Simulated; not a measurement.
`C[CH](C)[GaH2]` + NH₃ → `[NH2][GaH2]` + `CCC` at 500 K and 1 bar (ligand exchange at a Ga–C bond).

Isolated molecules relaxed with PBE0-D4/def2-TZVP; ΔE leaves out vibrations. CCSD(T)/CBS is the MP2 limit (def2-TZVPP, def2-QZVPP) plus CCSD(T) − MP2 in def2-TZVPP, frozen cores. This one scheme is used for every species. For Ga outer-core shells are correlated without core-valence functions, which leaves a few kJ/mol of doubt a bond. Scalar relativity is left out up to krypton.

```json
{"species": "`C[CH](C)[GaH2]`", "CCSD(T)/CBS energy (Eh)": "-2043.49535", "H − E (kJ/mol)": "325.1", "S (J/(mol·K))": "416.5"}
{"species": "NH₃", "CCSD(T)/CBS energy (Eh)": "-56.50880", "H − E (kJ/mol)": "108.2", "S (J/(mol·K))": "211.8"}
{"species": "`[NH2][GaH2]`", "CCSD(T)/CBS energy (Eh)": "-1981.05479", "H − E (kJ/mol)": "130.3", "S (J/(mol·K))": "302.1"}
{"species": "`CCC`", "CCSD(T)/CBS energy (Eh)": "-118.98051", "H − E (kJ/mol)": "304.1", "S (J/(mol·K))": "314.1"}
```

H − E and S are ideal-gas, rigid-rotor, harmonic terms from PBE0-D4/def2-TZVP. 1 Eh = 2625.50 kJ/mol, R = 8.31446 J/(mol·K).

Task: By hand: ΔE, ΔH, ΔS and ΔG.

Result: ΔE = (-1981.05479) + (-118.98051) − (-2043.49535) − (-56.50880) = -0.03115 Eh = -81.8 kJ/mol. Δ(H − E) = 130.3 + 304.1 − 325.1 − 108.2 = 1.1, so ΔH = -80.7 kJ/mol. ΔS = 302.1 + 314.1 − 416.5 − 211.8 = -12.1 J/(mol·K). ΔG = -80.7 − 500 × (-12.1)/1000 = -74.7 kJ/mol.

Task: By hand: the equilibrium constant, and the temperature at which ΔG would vanish if ΔH and ΔS stayed fixed.

Result: log₁₀ K = −ΔG/(RT ln 10) = 7.8. ΔG = 0 at ΔH/ΔS = 6669 K, far beyond where these terms or the molecules hold.

The number of gas molecules stays the same, so ΔS is small and ΔH decides. A doubt of 5 kJ/mol in ΔE shifts log₁₀ K by 0.5 here. Modes under 60 cm⁻¹, often nearly free rotors, make the harmonic entropy too high. These are equilibria of isolated gas molecules and say nothing of rates. Largest T1 diagnostic: 0.014 (customary marks: 0.02 for closed shells, 0.045 for open ones).

Wall-clock times of runs on species here (4 to 13 atoms): PBE0-D4/def2-TZVPP single point (4 runs), 0.45 to 3 s each; PBE0-D4/def2-TZVP relaxation (4 runs), 2.3 s to 1.8 min each; CCSD(T)/def2-QZVPP single point (2 runs), 10 to 34 s each; MP2/def2-QZVPP single point (2 runs), 22 to 23 s each; CCSD(T)/def2-TZVPP single point (4 runs), 1.6 s to 3.2 min each; PBE0-D4/def2-TZVP vibrational analysis (4 runs), 7.5 s to 2.5 min each. They ran on 2 to 4 threads of various AMD EPYC and Arm Neoverse processors (where recorded). Some hosts were shared, and the program was a development build.
